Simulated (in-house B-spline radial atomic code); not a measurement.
Successive ionisation energies of berkelium; each step leads to the configuration of the next row (after the last: [Kr] 4d3/2(3)). Dirac energy differences include first-order Breit, QED and recoil terms. NIST's values go from ground level to ground level; the uncertainty of those that are theory runs from under 0.1 % in few-electron ions to several per cent in heavy many-electron ones. Computed with a radial B-spline atomic code at the basis-set limit: Dirac-Hartree-Fock, jj configuration that fills j = l - 1/2 first, finite nuclei.

A number in brackets counts the electrons of a j subshell.

```tsv
ion	configuration	ionisation energy (eV)	tabulated value (eV)	tabulated kind	computed minus tabulated (eV)	highest orbital	largest mean radius (bohr)
Bk50+	[Kr] 4d10 4f5/2(1)	2685.1	2670	tabulated theory	15	4f5/2	0.303
Bk51+	[Kr] 4d10	?	?	tabulated theory	?	?	?
Bk52+	[Kr] 4d3/2(4) 4d5/2(5)	3157.2	3154	tabulated theory	3	4d5/2	0.30035
Bk53+	[Kr] 4d3/2(4) 4d5/2(4)	3234.3	3232	tabulated theory	2	4d5/2	0.29918
Bk54+	[Kr] 4d3/2(4) 4d5/2(3)	?	?	tabulated theory	?	?	?
Bk55+	[Kr] 4d3/2(4) 4d5/2(2)	3390.4	3393	tabulated theory	-3	4d5/2	0.29687
Bk56+	[Kr] 4d3/2(4) 4d5/2(1)	3469.4	3469	tabulated theory	0	4d5/2	0.29572
Bk57+	[Kr] 4d3/2(4)	3629.5	3630	tabulated theory	0	4d3/2	0.29458
```

(1) Fill in the row of Bk51+.

(2) Fill in the row of Bk54+.

Answers

(1) ionisation energy (eV): 3080.7; tabulated value (eV): 3080; computed minus tabulated (eV): 1; highest orbital: 4d5/2; largest mean radius (bohr): 0.30153.

(2) ionisation energy (eV): 3312.1; tabulated value (eV): 3315; computed minus tabulated (eV): -3; highest orbital: 4d5/2; largest mean radius (bohr): 0.29802.

Cost: 9 timed runs behind this needed 0.47 to 1 s of wall time each (median 0.53 s), on one thread (processor not recorded).
